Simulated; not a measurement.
Reaction (β-hydride elimination): `CO[SiH](F)Cl` → `F[SiH2]Cl` + `C=O`

Gas-phase electronic energies from the program, PBE0-D4/def2-TZVP geometries. CCSD(T)/CBS is the MP2 limit (def2-TZVPP, def2-QZVPP) plus CCSD(T) − MP2 in def2-TZVPP, frozen cores. This one scheme is used for every species. DFT in def2-TZVPP. HSE06 is defined as in plane-wave codes. Each species was taken in one conformer, which may not be the lowest.

(1) Is it downhill or uphill in electronic energy at CCSD(T)/CBS, and by how much? (An estimate is asked.)

(2) What do these levels give: LDA (SPW92), B97M-V, PBE0-D4, r2SCAN0-D4, HSE06-D4, ωB97X-V, BLYP, PBE0, SCS-MP2/def2-TZVPP, CCSD(T)/def2-TZVPP, MP2/def2-QZVPP, MP2/CBS(def2)? (An estimate is asked.)

Largest T1 diagnostic among the species: 0.015.

## Answers

(1) Computed: Uphill: ΔE = +229.0 kJ/mol.

(2) The program gave: LDA (SPW92) 265.5, B97M-V 228.9, PBE0-D4 235.1, r2SCAN0-D4 245.5, HSE06-D4 234.8, ωB97X-V 230.6, BLYP 187.7, PBE0 227.4, SCS-MP2/def2-TZVPP 218.9, CCSD(T)/def2-TZVPP 222.0, MP2/def2-QZVPP 235.9, MP2/CBS(def2) 238.6 kJ/mol.

In def2-TZVPP, CCSD(T) changes the Hartree–Fock value by +13.3 kJ/mol (the triples alone add −1.0 kJ/mol) and MP2 changes it by +22.9 kJ/mol. At CCSD(T), def2-SVP lies −32.2 kJ/mol from the extrapolated value and def2-TZVPP −7.0 kJ/mol.

Wall-clock times of runs on species here (4 to 9 atoms): HSE06-D4/def2-TZVPP single point, 0.45 s on 2 threads; PBE0-D4/def2-TZVP vibrational analysis (3 runs), 4 to 58 s each on 2 to 4 threads. They ran on AMD EPYC 7R13 or Intel Xeon 6975P-C (where recorded). Some hosts were shared with other jobs. The program was a development build.
